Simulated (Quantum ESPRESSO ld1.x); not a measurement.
Species: Ac3+. Configuration: [Rn]. All-electron calculation, scalar-relativistic Kohn-Sham, LDA (Slater exchange, Perdew-Zunger correlation), spin-unpolarised, spherical densities, point nucleus. Program: ld1.x of Quantum ESPRESSO 7.5.

Unscreened Slater integrals over Kohn-Sham orbitals (hartree). Empty in this configuration: 5f, 7s.

integral,value
"F0(7s,7s)",0.26173
"F0(7s,5f)",0.31789
"G3(7s,5f)",0.035376
"F0(7s,6p)",0.31144
"G1(7s,6p)",0.037296
"F0(7s,6s)",0.32098
"G0(7s,6s)",0.017618
"F0(7s,5d)",0.33868
"G2(7s,5d)",0.016714
"F0(5f,5f)",0.54027
"F2(5f,5f)",0.26379
"F4(5f,5f)",0.16932
"F6(5f,5f)",0.12312
"F0(5f,6p)",0.49360
"F2(5f,6p)",0.23920
"G2(5f,6p)",0.18796
"G4(5f,6p)",0.13419
"F0(5f,6s)",0.55103
"G3(5f,6s)",0.19451
"F0(5f,5d)",0.66483
"F2(5f,5d)",0.28838
"F4(5f,5d)",0.17792
"G1(5f,5d)",0.32109
"G3(5f,5d)",0.19612
"G5(5f,5d)",0.13901
"F0(6p,6p)",0.46810
"F2(6p,6p)",0.25717
"F0(6p,6s)",0.50827
"G1(6p,6s)",0.31991
"F0(6p,5d)",0.56883
"F2(6p,5d)",0.19241
"G1(6p,5d)",0.060582
"G3(6p,5d)",0.056881
"F0(6s,6s)",0.56698
"F0(6s,5d)",0.66604
"G2(6s,5d)",0.12136
"F0(5d,5d)",0.93642
"F2(5d,5d)",0.49627
"F4(5d,5d)",0.33695

Cost: the calculation behind this took 1.4 s on one thread (processor not recorded).
